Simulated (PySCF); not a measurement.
Several orderings of computed values.

Species are written as SMILES; each is one conformer at its optimised geometry, gas phase, non-relativistic unless stated. Electronic properties by PySCF.

Dipoles, sizes and rotational constants follow the conformer. The torsions of the flexible species, by atom-mapped SMILES:
- `[CH3:1][O:2][c:3]1[cH:4][cH:5][s:6][n:7]1`: C1–O2–C3–C4 180°
- `[F:1][C:2]([F:3])=[C:4]([F:5])[P@@H:6](=[S:7])[CH2:8][CH2:9][PH2:10]`: C2–C4–P6–S7 -64°, C4–P6–C8–C9 -177°, P6–C8–C9–P10 -49°, H–P10–C9–C8 -80°, H–P10–C9–C8 -174°
- `[CH3:1][C:2](=[S:3])[O:4][C@H:5]([F:6])[CH:7]([F:8])[F:9]`: C1–C2–O4–C5 177°, C2–O4–C5–F6 -154°, O4–C5–C7–F8 -179°
- `[O:1]=[CH:2][O:3][C@H:4]([F:5])[CH2:6][C:7](=[O:8])[O-:9]`: O1–C2–O3–C4 50°, C2–O3–C4–F5 -162°, O3–C4–C6–C7 -44°, C4–C6–C7–O8 18°
- `[CH3:1][CH2:2][C:3](=[S:4])[O:5][C:6]([F:7])([F:8])[F:9]`: C1–C2–C3–S4 112°, C2–C3–O5–C6 177°, C3–O5–C6–F7 -178°
- `[CH2-:1][S:2](=[O:3])(=[O:4])[CH2:5][O:6][C:7]([F:8])([F:9])[F:10]`: C1–S2–C5–O6 -51°, S2–C5–O6–C7 -60°, C5–O6–C7–F8 -160°

The conformers of `Cl[C@@H]1C[C@]2(Cl)C[C@H]1[C@H]2Cl`, `C[C@@H]1CCCC(=C(Cl)Cl)C1`, `C[C@H]1C[SiH2]C=C1[SiH3]`, `CN1CCC(C(F)F)=C1F` and `FC(F)[C@@H]1CCC(=S)[C@@H]1Cl` aren't listed.

**Question.** Rank by dipole moment, lowest first (PBE0/pcSseg-1 at GFN2-xTB geometries).
A. `COc1ccsn1`
B. `S=C(C)O[C@@H](C(F)F)F`
C. `Clc1ccc2ccccc2p1`
D. `FC(F)=C(F)[P@@H](=S)CCP`
E. `C(=C1\C(=C)C[C@@H]1C#N)/F`

**Answer.** A (0.94 D), B (2.62 D), C (3.10 D), D (4.49 D), E (4.72 D).

**Question.** Rank by HOMO energy, highest first (PBE0/pcSseg-1 at GFN2-xTB geometries).
A. `ClC1=PC2=CC=CC=C2C=C1`
B. `C[C@H]1C[SiH2]C=C1[SiH3]`
C. `ClC(=C1C[C@H](C)CCC1)Cl`
D. `COc1ccsn1`
E. `[C@@H]1(Cl)C[C@]2(Cl)C[C@H]1[C@H]2Cl`

**Answer.** A (-6.52 eV), D (-6.79 eV), C (-6.90 eV), B (-7.51 eV), E (-8.35 eV).

**Question.** Rank by HOMO–LUMO gap, lowest first (PBE0/pcSseg-1 at GFN2-xTB geometries).
A. `C[C@@H]1CCCC(=C(Cl)Cl)C1`
B. `C=C1C[C@H](C#N)/C1=C\F`
C. `CN1CCC(C(F)F)=C1F`
D. `Cl[C@@H]1C[C@]2(Cl)C[C@H]1[C@H]2Cl`
E. `F[C@H](C(F)F)OC(=S)C`
F. `COc1ccsn1`
G. `Clc1ccc2ccccc2p1`
H. `C1C[C@H]([C@@H](Cl)C1=S)C(F)F`

**Answer.** H (4.02 eV), G (4.30 eV), E (5.21 eV), B (5.53 eV), F (6.12 eV), C (6.49 eV), A (6.84 eV), D (8.34 eV).

**Question.** By how much do the two ends of that ranking differ?

**Answer.** By 4.32 eV, between `Cl[C@@H]1C[C@]2(Cl)C[C@H]1[C@H]2Cl` and `FC(F)[C@@H]1CCC(=S)[C@@H]1Cl`.

**Question.** Rank by smallest rotational constant, highest first (GFN2-xTB).
A. `FC(OC(=S)CC)(F)F`
B. `[CH2-]S(=O)(=O)COC(F)(F)F`
C. `Clc1ccc2ccccc2p1`
D. `COc1nscc1`
E. `C(=C1/[C@H](CC1=C)C#N)/F`
F. `F[C@@H](OC=O)CC(=O)[O-]`

**Answer.** D (1.325 GHz), F (1.066 GHz), E (0.960 GHz), A (0.819 GHz), B (0.734 GHz), C (0.434 GHz).

Time and hardware: 13 timed runs behind this (PBE0/pcSseg-1 NMR shielding; inputs of 12 to 22 atoms) needed 23 s to 2.2 min of wall time each (median 40 s), on one thread of various Arm Neoverse and Intel Xeon processors (where recorded). Some hosts were shared with other jobs, which can slow a run.
